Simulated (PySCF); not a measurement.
**Dipole moment and polarisability of Cu(CO)(NH2)**

Compound: Cu(CO)(NH2), CH2CuNO (singlet state).
Structure used (PBE0-D3(BJ)/def2-SVP), in Å, numbered top down from 1:
```
atom  x, y, z in Å
Cu1    0.0013    0.0020    0.3029
C2     0.0068    0.0038    2.0942
O3     0.0094    0.0043    3.2294
N4    -0.0039   -0.0013   -1.4822
H5     0.5540   -0.6092   -2.0717
H6    -0.5675    0.6004   -2.0726
```

Level: wB97X-D/def2-SVPD (PySCF), static field, nuclei fixed, core orbitals frozen in the response. The polarisability tensor in these axes (au):

```
x   37.17  1.37  0.12
y    1.37 36.97  0.05
z    0.12  0.05 81.12
```

Task: What are the eigenvalues, a third of the trace, and Δα (Δα² = ½Σ(αi − αj)² over the three pairs)?

Result: Principal values 35.69, 38.45 and 81.12 au; mean 51.76 au = 7.67 Å³ = 8.53 × 10⁻⁴⁰ C²·m²/J; Δα = 44.12 au (85 % of the mean).

Task: What is the dipole moment, and where does it point?

Result: (0.00, 0.00, 2.01) D, 2.01 D in size, pointing from the negative to the positive side. Measured along this direction, the outermost atoms are H6 and H5 at the negative end and O3 at the positive end.

Task: Molar refractivity from α?

Result: Lorentz–Lorenz: R = (4π/3)N_A α = 2.5225 cm³/(mol·Å³) × 7.67 Å³ = 19.3 cm³/mol, in the limit of long wavelengths.

Task: Orientational against electronic polarisability at 298 K (dilute gas, rigid molecules)?

Result: In Gaussian units μ²/3kT = 32.89 Å³ against 7.67 Å³, a ratio of 4.29; the Debye molar polarisation (4π/3)N_A(α + μ²/3kT) is 102.3 cm³/mol, leaving out the vibrational part.

Task: Sum over states: ᾱ = Σ f/ω², ω in Eh. What share falls to these 15 lowest TDDFT singlets (eV, f)? 2.95, 0.0000; 3.80, 0.1473; 4.23, 0.0301; 4.27, 0.0149; 4.99, 0.0869; 5.02, 0.0007; 5.02, 0.0174; 5.23, 0.0000; 5.25, 0.0030; 5.26, 0.0050; 5.60, 0.0969; 5.61, 0.0000; 6.15, 0.0000; 6.37, 0.0000; 6.55, 0.0000.

Result: They add up to 15.03 au, 29.0 % of the 51.76 au; the largest single term is 7.57 au, from the state at 3.80 eV. Terms in order: 0.00, 7.57, 1.25, 0.61, 2.58, 0.02, 0.51, 0.00, 0.08, 0.13, 2.29, 0.00, 0.00, 0.00, 0.00 au. Higher excitations give the rest. The strengths listed sum to 0.402.

Geometry: PBE0-D3(BJ)/def2-SVP; no solvent, vibrations or thermal averaging.

These values come from a run that also computed excited states. On an x86-64 server with one thread (shared host), this took 7.4 s of wall time.

The pairwise dispersion term of wB97X-D wasn't added to the energies; at a given geometry it leaves orbitals and properties as they are.
